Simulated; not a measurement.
The numbers below are computed, except where a source is named.
Effect of the nuclear size on the rutherfordium ion Rf11+, [Rn] 5f7. Level of theory: Dirac Kohn-Sham, PBE, spin-unpolarised, spherical densities, finite nucleus; open shells fill j = l - 1/2 first; Fermi nuclear charge, rms radius 5.95 fm (a radial shooting solver on a logarithmic mesh with Libxc functionals). The rms radius is varied about that value; shifts are against it.

rms radius (fm)	total energy shift (eV)	density at nucleus (e/bohr^3)	1s1/2 shift (meV)	2s1/2 shift (meV)	5p1/2 shift (meV)	6s1/2 shift (meV)	6p1/2 shift (meV)	6p3/2 shift (meV)	7s1/2 (empty) shift (meV)
5.0364	-345	1.953e+07	-128000	-24700	-51.0	-124	-10.7	8.73	-41.0
5.7627	-72.9	1.763e+07	-27000	-5210	-10.8	-26.1	-2.28	1.84	-8.65
5.9532	0	1.719e+07	0.000	0.000	0.000	0.000	0.000	0.000	0.000
6.1794	87.3	1.671e+07	32300	6240	13.0	31.2	2.73	-2.21	10.4
7.0486	430	1.511e+07	159000	30700	64.1	153	13.5	-10.9	50.9

Slopes of the eigenvalues against <r^2> in GHz/fm^2, as finite differences over the two radii next to the reference (eigenvalue slopes, not the field-shift constants of lines): 1s1/2 2880000, 2s1/2 556000, 5p1/2 1150, 6s1/2 2780, 6p1/2 243, 6p3/2 -197, 7s1/2 (empty) 923.

Cost: 5 timed runs behind this needed 0.15 to 0.17 s of wall time each (median 0.15 s), on one thread (processor not recorded).
